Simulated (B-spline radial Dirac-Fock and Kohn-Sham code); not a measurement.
**Ionisation of each subshell: Am⁷⁰⁺**

System: americium as Am⁷⁰⁺, configuration 1s2 2s2 2p6 3s2 3p6 3d7; nuclear rms radius 5.9048 fm (A = 243).

Model: Dirac-Fock (average of configuration) total-energy differences with a finite nucleus, the Breit interaction including its frequency dependence, and self-energy and vacuum-polarisation corrections. Program: a B-spline atomic structure program. No correlation. Energies are counted from the vacuum level.

All terms are in eV, carry their sign (relaxation lowers the binding energy) and add up to the binding energy; ⟨r⟩ is the mean radius of the orbital in the initial state.

```tsv
subshell	−ε (Koopmans)	relaxation	Breit	self-energy	vacuum polarisation	binding energy	⟨r⟩ (bohr)
K	131081.9	-54.30	-534.97	-390.05	102.03	130204.6	0.013
L1	29028.3	-17.34	-68.70	-66.01	16.71	28892.9	0.054
L2	28207.7	-22.00	-112.30	-7.24	2.27	28068.4	0.043
L3	23667.8	-16.89	-58.27	-6.52	-0.42	23585.7	0.054
M1	10814.4	-2.59	-16.12	-16.71	4.22	10783.2	0.136
M2	10461.0	-3.29	-26.05	-2.49	0.67	10429.8	0.127
M3	9316.6	-2.33	-13.25	-2.12	-0.11	9298.8	0.144
M4,5	8690.6	-3.24	-9.35	0.33	-0.12	8678.2	0.128
```

For the deepest level, K (1s), the Breit terms make up -0.411 % of the binding energy, QED -0.221 % and orbital relaxation -0.042 %.

Spin-orbit splittings: 2p 4482.7 eV, 3p 1131.1 eV.

Going to the tabulated ground configuration of the next ion removes an electron from M4,5 (3d), computed at 8678.2 eV. NIST lists 8590 ± 60 eV as the ionisation energy of this species (theoretical), -88.17 eV from the computed value. Where a p, d or f shell is open in either ion the computed value averages over both j values and all terms, while the table refers to the lowest levels; that difference holds spin-orbit splitting (largest in heavy or highly charged ions), term energies where several electrons share open shells, and correlation, and it can reach 10 % or more.
